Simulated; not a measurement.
Cost and result for the atomization energy of C$_{2}$H$_{6}$SeSi$_{2}$ (`C=C1[Se][SiH]1[SiH3]`) (11 atoms, 11 bonds).

Cartesian coordinates in Å:
```
C -2.388 0.192 -0.597
C -1.328 0.411 0.161
Se -0.650 1.975 1.091
Si 0.203 -0.123 0.980
Si 2.135 -0.380 -0.296
H -2.560 -0.793 -1.018
H -3.117 0.964 -0.824
H 0.078 -0.959 2.201
H 2.310 -1.802 -0.696
H 2.001 0.473 -1.502
H 3.317 0.043 0.500
```

The species carries charge 0 and has multiplicity 1. Correlated methods include outer-core shells of Se, which these sets cover unevenly. Scalar relativity is left out up to krypton. Geometry: relaxed with PBE0-D4/def2-TZVP. Program: an electronic-structure code. All runs use 4 threads of an Arm Neoverse V2 on a shared host. Times are those of one run each, without the atoms' runs, and a repeat can differ threefold. Electronic energies, without spin–orbit coupling; frozen cores. CCSD(T)/CBS adds CCSD(T) − MP2 in def2-TZVPP to the MP2 limit, and its time is that of the two runs behind it. T1 = 0.013; the RHF reference is unstable towards UHF. With those shells the extrapolation isn't a true limit. B3LYP takes the VWN-RPA correlation (the form of Gaussian; ORCA's B3LYP/G).

CCSD(T)/CBS is a level of theory with its own doubt, some kJ/mol a heavy atom from the limit and from the frozen cores, so smaller differences don't rank the functionals.

```json
{"level": "PBE-D4/def2-TZVPP (with forces)", "functions": "278", "wall time": "3.3 s", "atomization (kJ/mol)": "3840.2", "difference from CCSD(T)/CBS": "66.1", "per bond": "6.0"}
{"level": "PBE0-D4/def2-TZVPP", "functions": "278", "wall time": "4.9 s", "atomization (kJ/mol)": "3783.0", "difference from CCSD(T)/CBS": "8.9", "per bond": "0.8"}
{"level": "r2SCAN-D4/def2-TZVPP (with forces)", "functions": "278", "wall time": "7 s", "atomization (kJ/mol)": "3795.9", "difference from CCSD(T)/CBS": "21.8", "per bond": "2.0"}
{"level": "B3LYP-D4/def2-TZVPP (with forces)", "functions": "278", "wall time": "7.5 s", "atomization (kJ/mol)": "3765.5", "difference from CCSD(T)/CBS": "-8.6", "per bond": "-0.8"}
{"level": "B2PLYP/def2-TZVPP", "functions": "278", "wall time": "8.5 s", "atomization (kJ/mol)": "3715.4", "difference from CCSD(T)/CBS": "-58.7", "per bond": "-5.3"}
{"level": "ωB97X-V/def2-TZVPP", "functions": "278", "wall time": "12 s", "atomization (kJ/mol)": "3785.5", "difference from CCSD(T)/CBS": "11.4", "per bond": "1.0"}
{"level": "ωB97M-V/def2-TZVPP (with forces)", "functions": "278", "wall time": "17 s", "atomization (kJ/mol)": "3760.9", "difference from CCSD(T)/CBS": "-13.2", "per bond": "-1.2"}
{"level": "MP2/def2-QZVPP", "functions": "523", "wall time": "40 s", "atomization (kJ/mol)": "3772.7", "difference from CCSD(T)/CBS": "-1.4", "per bond": "-0.1"}
{"level": "CCSD(T)/def2-TZVPP", "functions": "278", "wall time": "5.4 min", "atomization (kJ/mol)": "3665.1", "difference from CCSD(T)/CBS": "-109.0", "per bond": "-9.9"}
{"level": "CCSD(T)/CBS(def2)", "functions": "–", "wall time": "6 min", "atomization (kJ/mol)": "3774.1", "difference from CCSD(T)/CBS": "0.0", "per bond": "0.0"}
```

The D4 term adds +51.4 kJ/mol with B3LYP and +27.1 kJ/mol with PBE0; it sums over pairs of atoms, weighted by their polarisabilities, and B3LYP, whose exchange is more repulsive, gets the larger term. In def2-TZVPP, CCSD(T) changes the Hartree–Fock value by +941.8 kJ/mol (the triples alone add +68.9 kJ/mol) and MP2 changes it by +985.5 kJ/mol; breaking electron pairs costs correlation energy, which Hartree–Fock lacks. From PBE to PBE0 (25 % exact exchange), in def2-TZVPP and without D4, the atomization energy moves by −52.8 kJ/mol: exact exchange takes away binding that semilocal exchange gives to molecules.

For some Ge, Se and Sn compounds the MP2-based and the directly extrapolated limit differ by 10 to 25 kJ/mol.
